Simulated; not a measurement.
Reactions of C₄H₇Al, SMILES `C=C[C](=C)[AlH2]`.

Calculated with an electronic-structure code (gas phase, PBE0-D4/def2-TZVP geometries, no zero-point term in ΔE). CCSD(T)/CBS adds triple-zeta CCSD(T) − MP2 to the extrapolated MP2 energy (def2 sets, frozen cores). Each species was taken in one conformer, which may not be the lowest. Close contacts that the SMILES don't draw, and that count in the energies: S···Al 2.49 Å in `O[SiH]([AlH2])S`.

Task: Order these by ΔE at CCSD(T)/CBS, lowest first. (Estimate.)
A. `C=C[C](=C)[AlH2]` + `C[SiH2]N[SiH2]O` → `O[SiH2]N[SiH2][AlH2]` + `C=CC(=C)C`
B. `C=C[C](=C)[AlH2]` + `N=C(N)O` → `N=C(O)[NH][AlH2]` + `C=CC=C`
C. `C=C[C](=C)[AlH2]` → `C[C]1=C[CH2][AlH]1`
D. `C=C[C](=C)[AlH2]` + `O[SiH](S)Cl` → `O[SiH]([AlH2])S` + `C=CC(=C)Cl`
E. `C=C[C](=C)[AlH2]` → `C#[C][AlH][CH2]C`
F. `C=C[C](=C)[AlH2]` + `CC1CO1` → `C=CC1(C)CO1` + `C=[CH][AlH2]`
G. `C=C[C](=C)[AlH2]` + `O[SiH](O)O` → `O[SiH](O)[O][AlH2]` + `C=CC=C`
H. `C=C[C](=C)[AlH2]` + `C1=CN1` → `C=CN1C=C1` + `C=[CH][AlH2]`

Result: G (-159.8 kJ/mol), B (-107.8 kJ/mol), C (-34.6 kJ/mol), E (-13.4 kJ/mol), F (+10.5 kJ/mol), H (+30.9 kJ/mol), A (+45.6 kJ/mol), D (+162.2 kJ/mol).

Largest T1 diagnostic: 0.014, for `N=C(O)[NH][AlH2]`.

Wall-clock times of runs on species here: PBE0-D4/def2-TZVP vibrational analysis (10 runs), 23 s to 3.2 min each. They ran on 2 to 4 threads of Arm Neoverse V1 or Arm Neoverse V2 (where recorded). Some shared hosts; development build.
